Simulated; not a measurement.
Ionisation ladder of caesium, from Cs XVII to Cs XXVI. Each ion is in the ground configuration listed by NIST, and IE = E(next ion) - E(this ion). Calculated with a radial shooting solver on a logarithmic mesh with Libxc functionals: Dirac Kohn-Sham, PBE, spin-unpolarised, spherical densities, finite nucleus; open shells fill j = l - 1/2 first; Fermi nuclear charge, rms radius 4.8041 fm.

species       configuration  IE, Delta-SCF (eV)  -e(HOMO) (eV)   HOMO  IE, NIST (eV)    kind  error (eV)
Cs XVII            [Kr] 4d3              413.80         398.20  4d3/2            413  theory        +0.8
Cs XVIII           [Kr] 4d2              445.42         429.50  4d3/2            445  theory        +0.4
Cs XIX             [Kr] 4d1              477.67         461.44  4d3/2            476  theory        +1.7
Cs XX                  [Kr]              598.64         581.80  4p3/2            597  theory        +1.6
Cs XXI    [Ar] 3d10 4s2 4p5              632.56         615.54  4p3/2            629  theory        +3.6
Cs XXII   [Ar] 3d10 4s2 4p4              666.85         649.65  4p3/2            666  theory        +0.8
Cs XXIII  [Ar] 3d10 4s2 4p3              701.44         684.10  4p3/2            700  theory        +1.4
Cs XXIV   [Ar] 3d10 4s2 4p2              756.35         738.39  4p1/2            753  theory        +3.4
Cs XXV    [Ar] 3d10 4s2 4p1              792.45         774.36  4p1/2            791  theory        +1.4
Cs XXVI       [Ar] 3d10 4s2              882.72         864.37  4s1/2            875  theory        +7.7

Reference values: NIST Atomic Spectra Database (exp. = measured, semi-emp. = semi-empirical, theory = theoretical value adopted there). The ionisation energy per charge of the ion left behind rises most, in proportion, at Cs XX ([Kr]), from 25.140 to 29.932 eV. Spin polarisation and multiplet splitting are left out, so open shells lie too high by an amount that depends on their filling.

Beside tabulated values, note that spin-unpolarised runs miss the spin-polarisation part of the exchange energy of open shells.

Timing: 11 timed runs behind this took 0.11 to 5.5 s of wall time each (median 0.12 s), on one thread (processor not recorded).
